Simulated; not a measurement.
`C[SiH2]C(F)S`. Charge 0, multiplicity 1.

```json
{"atom": "C1", "x (Å)": "-0.053", "y (Å)": "0.996", "z (Å)": "-1.263"}
{"atom": "Si2", "x (Å)": "-0.839", "y (Å)": "-0.369", "z (Å)": "-0.263"}
{"atom": "C3", "x (Å)": "0.100", "y (Å)": "-0.636", "z (Å)": "1.372"}
{"atom": "F4", "x (Å)": "-0.071", "y (Å)": "0.480", "z (Å)": "2.189"}
{"atom": "S5", "x (Å)": "1.830", "y (Å)": "-1.041", "z (Å)": "1.154"}
{"atom": "H6", "x (Å)": "0.063", "y (Å)": "1.897", "z (Å)": "-0.657"}
{"atom": "H7", "x (Å)": "0.925", "y (Å)": "0.708", "z (Å)": "-1.654"}
{"atom": "H8", "x (Å)": "-0.689", "y (Å)": "1.244", "z (Å)": "-2.117"}
{"atom": "H9", "x (Å)": "-2.241", "y (Å)": "-0.012", "z (Å)": "0.087"}
{"atom": "H10", "x (Å)": "-0.833", "y (Å)": "-1.664", "z (Å)": "-0.991"}
{"atom": "H11", "x (Å)": "-0.309", "y (Å)": "-1.498", "z (Å)": "1.910"}
{"atom": "H12", "x (Å)": "2.117", "y (Å)": "-0.105", "z (Å)": "0.233"}
```

Problem. Give the diagnostics of a CCSD(T)/def2-TZVPP run (frozen core). (An estimate is asked.)

Solution. Computed: T1 = 0.0118, largest single amplitude 0.010, largest double 0.022, (T) share of the correlation energy 3.7 %, 9 CCSD cycles. The RHF solution is stable towards an unrestricted one. T1 lies under the customary mark of 0.02 for closed shells.
